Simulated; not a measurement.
`Cl[CH2][ZnH]` + H–F → `F[CH2][ZnH]` + HCl  (substitution at a C–Cl bond)

Gas-phase electronic energies from the program, PBE0-D4/def2-TZVP geometries. CCSD(T)/CBS adds triple-zeta CCSD(T) − MP2 to the extrapolated MP2 energy (def2 sets, frozen cores). This one scheme is used for every species. Functionals use def2-TZVPP. B3LYP here is the variant with VWN-RPA as its local correlation; programs differ in this. Scalar relativity is left out up to krypton.

`Cl[CH2][ZnH]`:

```xyz
6

Cl    0.273   -0.812    1.769
C     0.178   -0.669   -0.028
Zn   -0.329    1.187   -0.375
H     1.156   -0.953   -0.415
H    -0.549   -1.409   -0.361
H    -0.728    2.655   -0.589
```

H–F:

```xyz
2

F     0.384   -0.163   -0.194
H    -0.384    0.163    0.194
```

`F[CH2][ZnH]`:

```xyz
6

F     0.261    0.085    1.691
C     0.097    0.574    0.386
Zn   -0.191   -0.943   -0.841
H     0.993    1.155    0.140
H    -0.746    1.273    0.402
H    -0.414   -2.145   -1.778
```

HCl:

Z-matrix (Å, degrees):
```
Cl
H 1 1.279
```

Is it downhill or uphill in electronic energy at CCSD(T)/CBS, and by how much? (Best estimate.)

The program gave: Uphill: ΔE = +12.1 kcal/mol.

What do these levels give: LDA (SPW92), B2PLYP, B3LYP, BHLYP, LC-ωPBE, CCSD(T)/def2-SVP? (Estimate.)

The program gave: LDA (SPW92) 9.3, B2PLYP 9.4, B3LYP 7.5, BHLYP 8.1, LC-ωPBE 8.8, CCSD(T)/def2-SVP 6.6 kcal/mol.

What do rigid-rotor, harmonic-oscillator terms from PBE0-D4/def2-TZVP frequencies (298.15 K, 1 bar) make of the CCSD(T)/CBS value? (Estimate.)

The calculation gave: ΔZPE = -0.9 kcal/mol, ΔH = +11.1 kcal/mol, ΔS = 1 J/(mol·K), ΔG = +11.1 kcal/mol.

Largest T1 diagnostic among the species: 0.014.

At CCSD(T), def2-SVP lies −5.6 kcal/mol from the extrapolated value and def2-TZVPP −1.5 kcal/mol. From BLYP to BHLYP (50 % exact exchange), in def2-TZVPP and without D4, ΔE moves by +1.6 kcal/mol.

Wall-clock times of runs on species here (2 to 6 atoms): CCSD(T)/def2-SVP single point (2 runs), 0.1 to 0.15 s each; CCSD(T)/def2-TZVPP single point (2 runs), 0.25 s each; PBE0-D4/def2-TZVPP single point (4 runs), 0.15 to 3 s each; LC-wPBE/def2-TZVPP single point (2 runs), 2.2 to 2.5 s each; PBE0-D4/def2-TZVP relaxation (4 runs), 0.65 to 21 s each; PBE0-D4/def2-TZVP vibrational analysis (4 runs), 1.2 to 59 s each. They ran on 2 threads of Arm Neoverse V2 or Intel Xeon Platinum 8175M (where recorded). Some hosts were shared, and the program was a development build.
